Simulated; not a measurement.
Q: All-electron atom: Np13+ in [Hg] (the NIST ground configuration). Method: scalar-relativistic Kohn-Sham, r2SCAN, spin-polarised, spherical densities, finite nucleus; meta-GGA in the generalised Kohn-Sham scheme; Fermi nuclear charge, rms radius 5.7436 fm; computed with a radial shooting solver on a logarithmic mesh with Libxc functionals. Some entries of the table are withheld. Estimate them.

orbital,occ.,eigenvalue (eV),r(max) (bohr)
1s,2,-119372.0,0.007970
2s,2,-22624.48,0.04750
2p,6,-18771.22,0.04070
3s,2,(1),0.1344
3p,6,-4837.599,(2)
3d,10,(3),0.1126
4s,2,-1681.693,0.2993
4p,6,(4),0.3200
4d,10,-979.8349,0.3230
4f,14,-611.0610,0.2806
5s,2,(5),(6)
5p,6,-425.4253,0.6859
5d,10,-306.9829,0.7661
6s,2,-228.9836,1.227

A: 
(1) 3s eigenvalue (eV): -5908.351
(2) 3p r(max) (bohr): 0.1374
(3) 3d eigenvalue (eV): -3919.297
(4) 4p eigenvalue (eV): -1330.494
(5) 5s eigenvalue (eV): -536.1305
(6) 5s r(max) (bohr): 0.6196

Time and hardware: the run behind this took 0.26 s of wall time on one thread (processor not recorded).
